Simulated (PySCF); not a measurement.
C₅H₃Br, SMILES BrC(C#C)=C=C. Heavy atoms are numbered as in [CH:1]#[C:2][C:3]([Br:4])=[C:5]=[CH2:6]. Hydrogens are named by the atom that carries them.

Geometry: PBE0-D3(BJ)/def2-SVP. This is a generated structure with no PubChem entry under its InChIKey; it may be hypothetical.

Computed with PySCF with ωB97X/def2-TZVP.

ESP charges are fitted to the potential on shells at 1.4 to 2.0 van der Waals radii. Atomic charges (e), one atom of each kind:

```json
[
 {"atom": "C1 (CH)", "Mulliken": "0.01", "Löwdin": "-0.06", "ESP fit": "-0.53", "meta-Löwdin": "-0.18", "IAO": "-0.21"},
 {"atom": "C2", "Mulliken": "-0.15", "Löwdin": "-0.11", "ESP fit": "0.22", "meta-Löwdin": "-0.03", "IAO": "-0.02"},
 {"atom": "C3", "Mulliken": "-0.19", "Löwdin": "-0.40", "ESP fit": "-0.17", "meta-Löwdin": "-0.06", "IAO": "-0.11"},
 {"atom": "Br4", "Mulliken": "0.00", "Löwdin": "0.36", "ESP fit": "-0.03", "meta-Löwdin": "-0.01", "IAO": "0.03"},
 {"atom": "C5", "Mulliken": "-0.07", "Löwdin": "-0.06", "ESP fit": "0.23", "meta-Löwdin": "0.05", "IAO": "0.06"},
 {"atom": "C6 (CH2)", "Mulliken": "-0.16", "Löwdin": "-0.16", "ESP fit": "-0.59", "meta-Löwdin": "-0.26", "IAO": "-0.32"},
 {"atom": "H on C1", "Mulliken": "0.22", "Löwdin": "0.13", "ESP fit": "0.35", "meta-Löwdin": "0.18", "IAO": "0.21"},
 {"atom": "H on C6", "Mulliken": "0.16", "Löwdin": "0.15", "ESP fit": "0.26", "meta-Löwdin": "0.15", "IAO": "0.18"}
]
```

Computed Mayer and Wiberg (Löwdin basis) orders of the bonds:
```csv
bond,Mayer,Wiberg
C1–C2,2.75,2.89
C2–C3,1.18,1.31
C3–Br4,1.24,1.48
C3–C5,1.83,1.90
C5–C6,1.89,2.17
```
